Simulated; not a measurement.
The numbers below are computed, except where a source is named.
N2+, configuration [He] 2s2 2p1. Level of theory: scalar-relativistic Kohn-Sham, BP86, spin-polarised, spherical densities, finite nucleus; open shells are filled with parallel spins first; Fermi nuclear charge, rms radius 2.5582 fm (a radial shooting solver on a logarithmic mesh with Libxc functionals).

Unscreened Slater integrals over Kohn-Sham orbitals (eV). They are taken over the spin-up orbitals.

integral    value
F0(2p,2p)  22.099
F2(2p,2p)  10.307
F0(2p,2s)  21.524
G1(2p,2s)  13.155
F0(2p,1s)  30.853
G1(2p,1s)  3.7459
F0(2s,2s)  21.176
F0(2s,1s)  29.766
G0(2s,1s)  2.3901
F0(1s,1s)  111.84

Derived for the open shells (J is the average intra-shell exchange parameter used in DFT+U). 2p: J = F2/5 = 2.061 eV.

Timing: the calculation behind this needed 0.09 s on one thread (processor not recorded).
